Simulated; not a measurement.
Species: the hassium ion Hs3+. Configuration: [Rn] 5f14 6d4 7s1.

Method: scalar-relativistic Kohn-Sham, r2SCAN, spin-unpolarised, spherical densities, finite nucleus; meta-GGA in the generalised Kohn-Sham scheme; Fermi nuclear charge, rms radius 5.97 fm (estimated from 0.836 A^(1/3) + 0.57 fm); computed with a radial shooting solver on a logarithmic mesh with Libxc functionals.

Energy parts (eV):
total: -1157256.25
kinetic: 1486456.96
electron-nucleus: -3040393.05
Hartree: 413958.68
exchange-correlation: -17278.83

Orbitals (lengths in bohr, moments of r in powers of bohr; <r^-3> diverges for s and p1/2; r(max) is where P^2 peaks):
orbital  occ.  eigenvalue (eV)    r(max)  <r^-3>      <r>   <1/r>
1s          2        -174333.6  0.005801       -  0.01051   170.6
2s          2        -34928.15   0.03681       -  0.04407   40.33
2p          6        -26915.59   0.03346   97510  0.04358   29.85
3s          2        -9302.128    0.1059       -   0.1146   14.51
3p          6        -7146.877    0.1132   25300   0.1231   11.66
3d         10        -5730.300   0.09364    2336   0.1133   10.55
4s          2        -2628.713    0.2348       -   0.2448   6.350
4p          6        -1928.742    0.2595    7230   0.2716   5.277
4d         10        -1386.651    0.2621   626.9   0.2806   4.731
4f         14        -868.6965    0.2222   146.3   0.2679   4.375
5s          2        -676.6879    0.4718       -   0.4891   2.971
5p          6        -448.3092    0.5351    1970   0.5609   2.469
5d         10        -254.4619    0.5902   149.2   0.6370   2.101
5f         14         -75.8612    0.6683   23.50   0.7984   1.632
6s          2        -138.3765    0.9551       -    1.026   1.320
6p          6         -79.8508     1.158   359.8    1.280   1.019
6d          4         -34.1149     1.523   16.16    1.797  0.7080
7s          1         -33.2485     2.172       -    2.373  0.5381

The highest occupied level is 7s at -33.249 eV. Summed over all electrons, <r^2> = 55.04 bohr^2, which gives a Langevin (diamagnetic) susceptibility term of -43.6 x 10^-6 cm^3/mol. The density falls to 0.001 e/bohr^3 at r = 3.76 bohr.

The calculation behind this needed 0.22 s on one thread (processor not recorded).
